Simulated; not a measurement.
Reactions of H3InOZn, SMILES `[OH][InH][ZnH]`.

Isolated molecules relaxed with PBE0-D4/def2-TZVP; ΔE leaves out vibrations. CCSD(T)/CBS adds triple-zeta CCSD(T) − MP2 to the extrapolated MP2 energy (def2 sets, frozen cores). This one scheme is used for every species. DFT in def2-TZVPP. def2 core potentials past Kr. For Ga, In outer-core shells are correlated without core-valence functions, which leaves a few kJ/mol of doubt a bond. Scalar relativity is left out up to krypton. One conformer a species, not always the lowest.

```json
{"reaction": "`[OH][InH][ZnH]` + `N[SiH3]` → `[OH][InH][NH][SiH3]` + `[ZnH2]`", "CCSD(T)/CBS(def2) (kcal/mol)": "10.0"}
{"reaction": "`[OH][InH][ZnH]` + `O[SiH2]F` → `F[SiH2][O][ZnH]` + `[OH][InH2]`", "CCSD(T)/CBS(def2) (kcal/mol)": "-2.9"}
{"reaction": "`[OH][InH][ZnH]` + silanol → `[SiH3][O][ZnH]` + `[OH][InH2]`", "CCSD(T)/CBS(def2) (kcal/mol)": "-1.3"}
{"reaction": "`[OH][InH][ZnH]` + `[SH][GaH2]` → `[ZnH][S][GaH2]` + `[OH][InH2]`", "CCSD(T)/CBS(def2) (kcal/mol)": "?"}
{"reaction": "`[OH][InH][ZnH]` + `BS` → `B[S][ZnH]` + `[OH][InH2]`", "CCSD(T)/CBS(def2) (kcal/mol)": "-5.4"}
```

Question: Fill in the missing values. (An estimate is asked.)

Answer: the program gave: `[OH][InH][ZnH]` + `[SH][GaH2]` → `[ZnH][S][GaH2]` + `[OH][InH2]`: -9.2 kcal/mol.

Largest T1 diagnostic: 0.017, for `[OH][InH][ZnH]`.

Wall-clock times of runs on species here (3 to 10 atoms): PBE0-D4/def2-TZVPP single point (13 runs), 0.55 to 3 s each; PBE0-D4/def2-TZVP vibrational analysis (13 runs), 8 s to 2.3 min each. They ran on 2 to 4 threads of various AMD EPYC, Arm Neoverse and Intel Xeon processors (where recorded). Some hosts were shared with other jobs. The program was a development build.
